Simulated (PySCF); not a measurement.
Frontier orbitals and the lowest excitations

Species: trans-Ti(THF)2F4, C8H16F4O2Ti (singlet state).
Geometry (PBE0-D3(BJ)/def2-SVP, Å), atoms numbered from 1 in this order:
```
atom  x, y, z in Å
Ti1   -0.266   -0.086   -0.029
O2    -0.069   -0.628    1.998
C3     0.956   -0.131    2.880
C4     0.513   -0.577    4.260
C5    -0.201   -1.890    3.959
C6    -0.932   -1.567    2.671
H7     1.024    0.955    2.746
H8     1.916   -0.576    2.577
H9     1.359   -0.683    4.952
H10   -0.191    0.153    4.692
H11    0.530   -2.697    3.795
H12   -0.887   -2.211    4.755
H13   -1.091   -2.421    2.002
H14   -1.903   -1.078    2.843
O15   -0.297    0.489   -2.073
C16    0.595   -0.113   -3.037
C17    0.393    0.692   -4.308
C18    0.000    2.063   -3.770
C19   -0.886    1.694   -2.598
H20    0.345   -1.177   -3.119
H21    1.619   -0.028   -2.643
H22    1.296    0.706   -4.933
H23   -0.427    0.268   -4.910
H24    0.888    2.612   -3.419
H25   -0.522    2.693   -4.505
H26   -0.925    2.426   -1.785
H27   -1.916    1.461   -2.917
F28    1.328    0.650    0.352
F29   -1.800   -0.979    0.217
F30   -1.108    1.491    0.126
F31    0.497   -1.522   -0.785
```

Method: TDDFT CAM-B3LYP/def2-SVPD, vertical, gas phase, core orbitals frozen in the response (PySCF).

Frontier orbitals with the atoms that hold most of them (Löwdin shares over 4%, at most four atoms; ? is withheld):

```tsv
orbital	ε (eV)	atoms
HOMO-3	-11.18	C18 11%, C17 10%, F28 7%, F30 7%
HOMO-2	-11.07	F29 17%, F30 16%, F31 12%, F28 8%
HOMO-1	-9.85	O2 37%, O15 11%, C3 9%, C6 9%
HOMO	-9.81	?
LUMO	-0.53	Ti1 79%, F30 6%, F31 6%
LUMO+1	-0.52	Ti1 79%, F29 6%, F28 6%
LUMO+2	-0.11	Ti1 80%, F28 5%, F31 5%, F30 5%
```

(1) Which atoms hold the HOMO, and with what shares?

(2) The HOMO–LUMO gap is 9.28 eV. Where does the response calculation put the lowest singlet, and from which orbitals?

Answers

(1) O15 (bonded to 2 C and Ti) 37%; O2 (bonded to 2 C and Ti) 11%; C16 (bonded to C, O and 2 H) 9%; C19 (bonded to C, O and 2 H) 9%. By element: oxygen 48%, carbon 17% or more.

(2) S1 is at 5.81 eV (f = 0.0022), 3.47 eV below the gap, made of HOMO→LUMO (83%). Without the coupling terms of the response equations the lowest excitation would equal the gap.

For S1 the Löwdin share of titanium is at most 9% in HOMO and 79% in LUMO (ligand-to-metal charge transfer by this measure).

Next come S2 at 5.83 eV (f 0.0054), HOMO-1→LUMO+1 (44%), HOMO→LUMO+1 (43%); S3 at 5.92 eV (f 0.097), HOMO-1→LUMO (50%), HOMO→LUMO+1 (35%), HOMO-1→LUMO+1 (12%); S4 at 5.96 eV (f 0.0026), HOMO-1→LUMO+1 (41%), HOMO-1→LUMO (34%), HOMO→LUMO+1 (11%); S5 at 6.20 eV (f 0.0003), HOMO-2→LUMO (49%), HOMO-4→LUMO (22%), HOMO-3→LUMO (11%).

Löwdin shares depend on the basis, the more so with diffuse functions.

Run time: the TDDFT CAM-B3LYP/def2-SVPD run behind this (31 atoms in its input) took 4.8 min (wall time) on 2 threads of Intel Xeon 6975P-C, with a peak memory of 4.6 GiB. The host was shared with other jobs, which can slow a run.
